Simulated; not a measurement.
The radium ion Ra23+, configuration [Kr] 4d10 4f14 5s2 5p3. Method: scalar-relativistic Kohn-Sham, LDA (Slater exchange, VWN5 correlation), spin-polarised, spherical densities, finite nucleus; open shells are filled with parallel spins first (spin-orbit coupling, left out, can overturn this in heavy ions); Fermi nuclear charge, rms radius 5.7211 fm; computed with a radial shooting solver on a logarithmic mesh with Libxc functionals.

Normalised radial functions P(r) = r R(r), r in bohr:

r,4d down
0.0007413,0.0000
0.0009653,0.0000
0.001257,0.0001
0.001637,0.0002
0.002131,0.0003
0.002775,0.0007
0.003613,0.0014
0.004705,0.0028
0.006127,0.0056
0.007978,0.0112
0.01031,0.0215
0.01342,0.0417
0.01747,0.0789
0.02275,0.1447
0.02963,0.2545
0.03858,0.4231
0.05023,0.6521
0.06541,0.9061
0.08517,1.0851
0.1109,1.0240
0.1444,0.5643
0.188,-0.2881
0.2448,-1.2339
0.3188,-1.7930
0.4151,-1.6879
0.5406,-1.1039
0.7039,-0.4892
0.9166,-0.1360
1.193,-0.0210
1.554,-0.0015
2.024,0.0000

4d down: eigenvalue -1126.7 eV, 1 radial node at r = 0.174 bohr, <r> = 0.379 bohr, 90 % of the charge inside 0.560 bohr.

Time and hardware: the calculation behind this took 0.26 s of wall time on one thread (processor not recorded).
